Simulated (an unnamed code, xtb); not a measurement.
One start, two levels: C4H8Si, drawn as CC1=C(C)[SiH2]1.

```xyz
13

C     -0.1702     0.5979    -0.3841
Si    -1.5556     0.2570     0.5866
C     -0.0459    -0.5710     0.4723
C      0.7958    -1.7069     0.9390
C      0.4563     1.4868    -1.4007
H     -1.6783     1.1455     1.7515
H     -2.6523    -0.3653    -0.1694
H      1.7760    -1.6787     0.4202
H      0.9545    -1.6240     2.0338
H      0.2841    -2.6644     0.7105
H     -0.1572     1.4811    -2.3250
H      0.5152     2.5204    -1.0020
H      1.4777     1.1214    -1.6328
```
Charge 0, spin multiplicity 1.

With GFN2-xTB as run in xtb the first stationary point (minimum) lies 113.7 kJ/mol below the start; the intended bonds are there; point group C2v.

Question: What does PBE0/def2-TZVP, restricted as run in the unnamed code give from the same start?

Answer: The same connectivity: the first stationary point (minimum) lies 91.7 kJ/mol below the start; the intended bonds are there; point group C2v.
Bonds (Å): C1–Si2 1.811, C1–C3 1.335, C1–C5 1.481, Si2–C3 1.811, Si2–H6 1.486, Si2–H7 1.486, C3–C4 1.481, C4–H8 1.094, C4–H9 1.093, C4–H10 1.093, C5–H11 1.093, C5–H12 1.093, C5–H13 1.094; angles (°): Si2–C1–C3 68.4, Si2–C1–C5 154.1, C3–C1–C5 137.5, C1–Si2–C3 43.3, C1–Si2–H6 122.1, C1–Si2–H7 122.1, C3–Si2–H6 122.1, C3–Si2–H7 122.1, H6–Si2–H7 110.3, C1–C3–Si2 68.4, C1–C3–C4 137.5, Si2–C3–C4 154.1, C3–C4–H8 112.2, C3–C4–H9 110.5 (the first ones only). PBE0: Another start of this set ends 68.2 kJ/mol lower at this level (CC1=C[SiH2]C1; Cs). Bonds are judged by distance (1.2 times the sum of covalent radii, 1.32 for bridging hydrogen, 1.5 where pieces are held stiffly; atoms across a flat four-ring of two O, N, S or halogen bridges, and doubly bridged s-block atoms, are not joined).
